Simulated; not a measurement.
Reactions of C2H10GeN2, SMILES `C[NH][GeH2][NH]C`.

Calculated with an electronic-structure code (gas phase, PBE0-D4/def2-TZVP geometries, no zero-point term in ΔE). CBS: MP2 limit from def2 TZ/QZ plus the TZ coupled-cluster correction, frozen cores. Double bonds are as drawn, so ΔE can hold a change between cis and trans. Elements past krypton have def2 core potentials. For Ge, Zr outer-core shells are correlated without core-valence functions, which leaves a few kJ/mol of doubt a bond. Scalar relativity is left out up to krypton. Each species was taken in one conformer, which may not be the lowest.

**Question.** Order these by ΔE at CCSD(T)/CBS, lowest first. (An estimate is asked.)
A. `C[NH][GeH2][NH]C` + `NC[SiH3]` → `C[NH][GeH3]` + `CNC(N)[SiH3]`
B. `C[NH][GeH2][NH]C` + `NC[SiH2]F` → `C[NH][GeH2][F]` + `CN[SiH2]CN`
C. `C[NH][GeH2][NH]C` + `F[SiH2][SiH3]` → `C[NH][GeH2][SiH3]` + `CN[SiH2]F`
D. `C[NH][GeH2][NH]C` + `[OH][Zr]([OH])([OH])[Cl]` → `C[NH][GeH2][Cl]` + `C[NH][Zr]([OH])([OH])[OH]`
E. `C[NH][GeH2][NH]C` + `CCC=S` → `C[NH][GeH2][CH3]` + `CNCC=S`
F. `C[NH][GeH2][NH]C` + `C/N=C/O` → `C[NH][GeH2][OH]` + `C/N=C/NC`

**Answer.** C (-79.6 kJ/mol), F (-46.7 kJ/mol), B (+24.9 kJ/mol), D (+38.4 kJ/mol), E (+48.0 kJ/mol), A (+69.1 kJ/mol).

Largest T1 diagnostic: 0.016, for `[OH][Zr]([OH])([OH])[Cl]`.

Wall-clock times of runs on species here: PBE0-D4/def2-TZVP vibrational analysis (13 runs), 40 s to 3.6 min each. They ran on 2 to 8 threads of various AMD EPYC, Arm Neoverse and Intel Xeon processors (where recorded). Some shared hosts; development build.
